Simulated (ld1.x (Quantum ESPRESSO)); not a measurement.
# Mg (Z = 12): TM pseudisation with PBE, non-relativistic reference atom.

ld1.x (Quantum ESPRESSO) 7.5 was run on this input:

```
&input
   title='Mg', zed=12., rel=0, dft='PBE', iswitch=3,
   config='[Ne] 3s2 3p0',
   nld=2, rlderiv=1.35, eminld=-8.0, emaxld=5.0, deld=0.04
 /
 &inputp
   pseudotype=2, tm=.true., lloc=-2, rcloc=1.05,
   nlcc=.true., new_core_ps=.true.,
   file_pseudopw='Mg.UPF', file_wfcaegen='ae.wfc', file_wfcncgen='nc.wfc', file_beta='beta', file_chi='chi'
 /
2
2S  1  0   2.00   0.00  0.85  0.85  0.0
2P  2  1   6.00   0.00  1.25  1.25  0.0
 &test
   configts(1)='2s2 2p6 3s2 3p0'
 /
```

Command:

```bash
ld1.x < Mg.in > Mg.out
```

Output (shortened: banner, matrices, multipoles, cross overlaps and the repeated all-electron block are left out):

```
Program LD1 v.7.5
     --------------------------- All-electron run ----------------------------

     Mg

     atomic number is 12.00
     dft =PBE   lsd =0 sic =0 latt =0  beta=0.20 tr2=1.0E-14
     Exchange-correlation= PBE
                           (   1   4   3   4   0   0   0)
     mesh =1129 r(mesh) = 100.99726 a.u. xmin = -7.00 dx = 0.01250
     1 Ry =  13.60569312 eV

     n l     nl                  e(Ry)          e(Ha)          e(eV)
     1 0     1S 1( 2.00)       -92.4018       -46.2009     -1257.1899
     2 0     2S 1( 2.00)        -5.8470        -2.9235       -79.5519
     2 1     2P 1( 6.00)        -3.4291        -1.7146       -46.6556
     3 0     3S 1( 2.00)        -0.3454        -0.1727        -4.6988
     3 1     3P 1( 0.00)        -0.0983        -0.0491        -1.3373

     final scf error:  7.5E-15 reached in  27 iterations

     Etot =    -399.911397 Ry,    -199.955698 Ha,   -5441.071737 eV

     Ekin =     399.187802 Ry,     199.593901 Ha,    5431.226737 eV
     Encl =    -958.075728 Ry,    -479.037864 Ha,  -13035.284338 eV
     Eh   =     191.588231 Ry,      95.794115 Ha,    2606.690671 eV
     Exc  =     -32.611702 Ry,     -16.305851 Ha,    -443.704806 eV

     normalization and overlap integrals

     s(1S/1S) =  1.000000  <r> =   0.1309  <r2> =    0.0231  r(max) =   0.0854
     s(2S/2S) =  1.000000  <r> =   0.6989  <r2> =    0.5884  r(max) =   0.5502
     s(2P/2P) =  1.000000  <r> =   0.6897  <r2> =    0.6117  r(max) =   0.4796
     s(3S/3S) =  1.000000  <r> =   3.1553  <r2> =   11.6883  r(max) =   2.5602
     s(3P/3P) =  1.000000  <r> =   4.5885  <r2> =   25.4495  r(max) =   3.4559

     ------------------------ End of All-electron run ------------------------

     --------------------- Generating NC pseudopotential ---------------------

      Generating local potential from pseudized AE potential:
      Matching radius rcloc =   1.0500
      Enforcing V''(0)=0 (lloc=-2)

      Local pseudo, rcloc= 1.041 Estimated cut-off energy=    28.50 Ry

      Computing core charge for nlcc:

       r > 0.19 : true rho core
      Core charge pseudized with two Bessel functions
      Integrated core pseudo-charge :   3.59

      Wfc   2S  rcut= 0.852  Using Troullier-Martins method

      Wfc   2P  rcut= 1.240  Using Troullier-Martins method

     ------------------- End of pseudopotential generation -------------------

     Computing logarithmic derivative in   1.34496

       Warning: n=2, l=1 expected 0 nodes, found 1
       Setting wfc to zero for this iteration
       (This warning will only be printed once per wavefunction)

     Computing logarithmic derivative in   1.34496
     Computing the partial wave expansion
     R is outside the sphere for l=    0 j= 0.00
     R is outside the sphere for l=    1 j= 0.00

     ---------------------- Testing the pseudopotential ----------------------

     Mg

     atomic number is 12.00   valence charge is 10.00
     dft =PBE   lsd =0 sic =0 latt =0  beta=0.20 tr2=1.0E-14
     mesh =1129 r(mesh) = 100.99726 xmin = -7.00 dx = 0.01250

     n l     nl             e AE (Ry)        e PS (Ry)    De AE-PS (Ry)
     1 0     2S   1( 2.00)       -5.84696       -5.84696        0.00000
     2 1     2P   1( 6.00)       -3.42912       -3.42912       -0.00000
     2 0     3S   1( 2.00)       -0.34536       -0.34640        0.00104
     3 1     3P   1( 0.00)       -0.09829       -0.09551       -0.00278

     eps = 6.2E-15  iter = 12

     Etot =    -399.911397 Ry,    -199.955698 Ha,   -5441.071737 eV
     Etotps =  -133.310911 Ry,     -66.655455 Ha,   -1813.787343 eV

     Ekin =      80.847021 Ry,      40.423511 Ha,    1099.979761 eV
     Encl =    -227.177818 Ry,    -113.588909 Ha,   -3090.911679 eV
     Ehrt =      95.244070 Ry,      47.622035 Ha,    1295.861586 eV
     Ecxc =     -27.136065 Ry,     -13.568033 Ha,    -369.204975 eV
     (Ecc =      -9.658423 Ry,      -4.829212 Ha,    -131.409544 eV)
     Epseu=     -55.088119 Ry,     -27.544059 Ha,    -749.512037 eV

     ---------------------- End of pseudopotential test ----------------------
```

ld1.x takes every shell without a wave as core, so the model core holds the 3s electrons as well and exchange and correlation see them twice. This cancels in the reference configuration, but the file is broken for other ones, and its errors say nothing about a proper core correction.

Generation and configuration tests took about 1.3 s on one core of a shared server CPU.
